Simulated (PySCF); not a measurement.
Molecule: SMILES [O]=[Cr](=[O])([Cl])[Cl], Cl$_{2}$CrO$_{2}$.

Bonds (- single, = double, # triple, : aromatic): O1=Cr2 1.525 Å, Cr2=O3 1.524 Å, Cr2-Cl4 2.112 Å, Cr2-Cl5 2.109 Å.

Geometry PBE0-D3(BJ)/def2-SVP throughout; GIAO in PySCF 2.14.0 with density-fitted response routines, gas phase, one conformer, non-relativistic; equivalent atoms averaged; functional PBE0.

Question: How do the absolute shieldings σ depend on the basis set? (ppm; last column core-seconds on shared hosts with different chips, so compare them loosely)

Answer: 
```csv
basis set,functions,O1/O3,Cr2,Cl4/Cl5,core-s
STO-3G,46,-512.6,-401.7,978.4,6
6-31G,71,-1181.5,-3123.0,123.0,11
pcSseg-0,71,-1339.6,-3292.4,101.4,4.9
def2-SVP,95,-1163.4,-3091.0,166.8,12
6-31G*,98,-1104.1,-3026.3,211.1,14
cc-pVDZ,107,-1146.2,-3366.4,229.1,18
pcSseg-1,127,-1249.4,-3391.4,154.7,14
aug-cc-pVDZ,159,-1106.4,-3482.2,256.4,19
def2-TZVP,181,-1191.9,-3259.4,191.0,30
cc-pVTZ,196,-1171.7,-3360.4,248.0,25
pcSseg-2,231,-1222.4,-3387.4,209.1,22
```

Question: Which nucleus moves most, in ppm?

Answer: Cr2 (Cr bonded to 2 Cl, 2 O): from -3482.2 ppm with aug-cc-pVDZ to -401.7 ppm with STO-3G. The smallest spread is 827.0 ppm, at O1/O3.

Question: Taking the largest basis, pcSseg-2 (231 functions), as the yardstick, rank the others by their worst heavy-atom deviation.

Answer: cc-pVTZ 50.7 ppm (196 functions), pcSseg-1 54.4 ppm (127 functions), cc-pVDZ 76.3 ppm (107 functions), aug-cc-pVDZ 116.0 ppm (159 functions), pcSseg-0 117.2 ppm (71 functions), def2-TZVP 128.0 ppm (181 functions), 6-31G 264.4 ppm (71 functions), def2-SVP 296.4 ppm (95 functions), 6-31G* 361.1 ppm (98 functions), STO-3G 2985.6 ppm (46 functions).

A small basis that lands close on one nucleus may do so by chance; judge by the trend and by all nuclei.

Hardware for the timed runs behind this: one thread of Arm Neoverse V1 (where recorded). Some machines were shared with other jobs.
